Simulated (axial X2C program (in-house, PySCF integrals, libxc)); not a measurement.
# Which molecule has these constants?

Calculated with an in-house all-electron X2C program for linear molecules (integrals from PySCF), spin-free (one-electron X2C) or two-component (2c: spin–orbit coupling with atomic mean-field Coulomb and Gaunt terms, which also bring small scalar terms), in Dyall basis sets with cores contracted in-house; open shells are unrestricted.

A two-component PBE0 calculation in a Dyall 3-zeta basis gave Re = 2.709 Å, ωe = 299.0 cm⁻¹, De = 0.75 eV, Ω = 3/2.

Question: Which molecule is it?
A. LiBr⁺
B. LiAt⁺
C. LiF⁺
D. LiI⁺

Answer: D. The others have LiF⁺ 2.025 Å and 307.3 cm⁻¹ (Ω = 3/2); LiAt⁺ 2.811 Å and 284.8 cm⁻¹ (Ω = 3/2); LiBr⁺ 2.512 Å and 306.9 cm⁻¹ (Ω = 3/2).

Each entry is the lowest single determinant of a limited PBE0 search at one distance. De goes to single-determinant-based atoms at the same level (for ions the charge split of lowest energy) and is withheld (n/a) where an atom does not fit its ground term or J level. Main or longest-lived isotopes. One determinant is a doubtful description, or other states lie close, for LiF⁺; these need not be ground states, and all values refer to the states named. Some light 2c atoms are not at their ground J level, so De misses part of their lowering (0.04 eV or less). The functionals have no current term, which raises determinants with orbital currents. Where the atoms have a lower orbital projection than the molecule, De at mean-field level may be about a tenth of an eV too small.

Time and hardware: 4 timed runs behind this (inputs of 2 atoms) took 0.77 to 8.4 s of wall time each, on one thread of various AMD EPYC and Arm Neoverse processors. The hosts were shared with other jobs, which can slow a run.
